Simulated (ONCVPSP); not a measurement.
Building the ONCV potential for neodymium (PBE, scalar-relativistic).

ONCVPSP 4.0.1 was run on this input:

```
# ATOM AND REFERENCE CONFIGURATION
# atsym  z   nc   nv     iexc    psfile
  Nd 60.00   12    3        4      upf
#
#   n    l    f
    1    0    2.00
    2    0    2.00
    2    1    6.00
    3    0    2.00
    3    1    6.00
    3    2   10.00
    4    0    2.00
    4    1    6.00
    4    2   10.00
    4    3    3.00
    5    0    2.00
    5    1    6.00
    5    2    1.00
    6    0    1.00
    6    1    1.00
#
# PSEUDOPOTENTIAL AND OPTIMIZATION
# lmax
    2
#
#   l,   rc,      ep,       ncon, nbas, qcut
    0    3.10    0.00    3    6    2.10
    1    4.00    0.00    4    8    2.20
    2    3.40    0.00    4    9    5.60
#
# LOCAL POTENTIAL
# lloc, lpopt,  rc(5),   dvloc0
    0    5    3.10    0.00
#
# VANDERBILT-KLEINMAN-BYLANDER PROJECTORs
# l, nproj, debl
    0    0    3.40
    1    2    3.70
    2    2    3.80
#
# MODEL CORE CHARGE
# icmod, fcfact, rcfact
    1    0.25    0.00
#
# LOG DERIVATIVE ANALYSIS
# epsh1, epsh2, depsh
   -2.00    5.00    0.02
#
# OUTPUT GRID
# rlmax, drl
    6.00    0.01
#
# TEST CONFIGURATIONS
# ncnf
    4
# nvcnf
#   n    l    f
    3
    5    2    1.00
    6    0    2.00
    6    1    0.00
#
    3
    5    2    1.00
    6    0    1.00
    6    1    0.00
#
    3
    5    2    1.00
    6    0    0.00
    6    1    0.00
#
    3
    5    2    0.00
    6    0    2.00
    6    1    0.00
#
```

Command:

```bash
oncvpsp.x < Nd.dat > Nd.out
```

Output (shortened: citation, most of the input echo, consistency checks and plot data are left out):

```
ONCVPSP  (Optimized Norm-Conservinng Vanderbilt PSeudopotential)
scalar-relativistic version 4.0.1

#   n    l    f        energy (Ha)
    1    0    2.00    -1.5953230E+03
    2    0    2.00    -2.5827218E+02
    2    1    6.00    -2.3089464E+02
    3    0    2.00    -5.6287790E+01
    3    1    6.00    -4.7655336E+01
    3    2   10.00    -3.5682765E+01
    4    0    2.00    -1.1429202E+01
    4    1    6.00    -8.5964963E+00
    4    2   10.00    -4.5686161E+00
    4    3    3.00    -2.9724483E-01
    5    0    2.00    -1.6499169E+00
    5    1    6.00    -9.5012158E-01
    5    2    1.00    -1.4214032E-01
    6    0    1.00    -1.6648726E-01
    6    1    1.00    -6.9159172E-02

Reference configufation results
  iterations    27
  all-electron total energy (Ha)   -9.62382160D+03

Begin loop to  construct optimized pseudo wave functions
and semi-local pseudopoentials for all angular momenta

Calculating optimized projector #   1

 for l=   0

    Fraction of norm inside rc  0.235646
    Optimizing pswf for qcut=   2.10 a_B^-1,  ecut=   2.20 Ha
    Residual kinetic energy error=  1.14D-04 Ha
 ERROR pspot:  first pseudo wave function has node,          program will stop
 ERROR pspot: try changing psp parameters for this l
```

The run stopped because the optimised pseudo-wave of the first projector has a node, so the radial equation cannot be inverted for a potential.

The run took about 0.43 s on one core of a shared server CPU.
